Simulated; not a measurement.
Reactions of C$_{4}$H$_{6}$F$_{4}$ (`FC(F)CCC(F)F`).

Computed with an electronic-structure code on PBE0-D4/def2-TZVP structures; ΔE is electronic, products minus reactants. CCSD(T)/CBS is the MP2 limit (def2-TZVPP, def2-QZVPP) plus CCSD(T) − MP2 in def2-TZVPP, frozen cores. This one scheme is used for every species, atoms too. Open shells (•) are unrestricted, without spin–orbit coupling. Spin–orbit coupling would lower the free atoms: a little for C, F. Each species was taken in one conformer, which may not be the lowest.

**Question.** Order these by ΔE at CCSD(T)/CBS, lowest first. (Estimate.)
A. `FC(F)CCC(F)F` → `CC(F)(CF)C(F)F`
B. `FC(F)CCC(F)F` + H₂ → `CC(F)F` + `CC(F)F`
C. `FC(F)CCC(F)F` → `CC(F)(F)CC(F)F`
D. `FC(F)CCC(F)F` → 2 `[CH2]C(F)F`•
E. `FC(F)CCC(F)F` → 4 C• + 4 F• + 6 H•
F. `FC(F)CCC(F)F` → `FCCC(F)(F)CF`

**Answer.** B (-65.2 kJ/mol), C (-19.3 kJ/mol), A (+30.8 kJ/mol), F (+40.4 kJ/mol), D (+422.6 kJ/mol), E (+5656.2 kJ/mol).

Largest T1 diagnostic: 0.012, for `[CH2]C(F)F`•.

Wall-clock times of runs on species here: PBE0-D4/def2-TZVP vibrational analysis (7 runs), 0.15 s to 4 min each. They ran on 2 threads of AMD EPYC 7R13 (where recorded), plus one NVIDIA H100 GPU for 4 of the runs. Some shared hosts and GPUs; development build.
